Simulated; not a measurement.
Born–Oppenheimer molecular dynamics of CH₅AlCl₂ (9 atoms, charge 0, multiplicity 1). It starts from a rough guess of a transition structure, not a stationary point.

These are results of UKS PBE0-D4/def2-SVP, not measurements.

```json
{
 "ensemble": "NVE (velocity Verlet)",
 "time step": "0.5 fs",
 "steps asked": "150",
 "starting velocities drawn for": "1000 K",
 "seed": "640844"
}
```

First frame:

```xyz
9
Properties=species:S:1:pos:R:3
Al -0.451 0.322 0.492
H 1.306 0.405 1.453
C -0.100 0.151 -1.439
Cl -1.720 1.318 1.696
H 0.989 -0.503 1.638
Cl 0.010 -1.964 1.645
H 0.870 -0.337 -1.556
H -0.068 1.093 -1.989
H -0.836 -0.486 -1.939
```

Q: What does the run give?

A: The run went to its last step.

```
steps done                                               : 150
time covered                                             : 75 fs
mean temperature over the second half                    : 1542 K
spread of the potential energy over the second half      : 25.6 meV per atom
mean potential energy of the second half above the start : -54.5 meV per atom
```

The conserved energy stayed within 0.73 meV per atom of its start (net change 0.21 meV per atom), so the integration is sound. The system heated up, since it started high on the potential surface and ran downhill. A run of 0.075 ps of so small a system gives no equilibrium averages. The orbitals stay closed-shell, which can raise the energy where a bond breaks towards radicals; this wasn't checked here.

Q: What happens to the structure?

A: The step under study would form Al1–Cl6, H2–H5 and break Al1–H2, H5–Cl6. These pairs go: Al1–Cl6 2.60 → 2.32 Å, H2–H5 0.98 → 0.87 Å, Al1–H2 2.00 → 4.68 Å, H5–Cl6 1.76 → 6.12 Å. In the last frame they stand as after the step (other bonds may differ from the relaxed reactants and products). It ends as CH3AlCl2 + H2. Pairs count as bonded within 1.25 times the sum of covalent radii (0.12 Å more for H–H). The details hang on the random start.

Q: How do temperature and energy run in time?

A: 
| time (fs) | T (K) | potential energy less start (eV) | conserved less start (meV/atom) |
| --- | --- | --- | --- |
| 0.0 | 1000 | 0.000 | 0.00 |
| 6.0 | 776 | 0.201 | -0.14 |
| 12.0 | 881 | 0.111 | 0.38 |
| 18.0 | 1341 | -0.310 | -0.17 |
| 24.0 | 1567 | -0.508 | 0.55 |
| 30.0 | 2025 | -0.928 | -0.05 |
| 36.0 | 1640 | -0.577 | 0.21 |
| 42.0 | 1352 | -0.323 | -0.54 |
| 48.0 | 1634 | -0.570 | 0.41 |
| 54.0 | 2043 | -0.946 | -0.27 |
| 60.0 | 1314 | -0.280 | 0.48 |
| 66.0 | 1357 | -0.324 | -0.11 |
| 72.0 | 1495 | -0.441 | 0.72 |

Run time: 15 min on 2 CPU threads of a shared host.
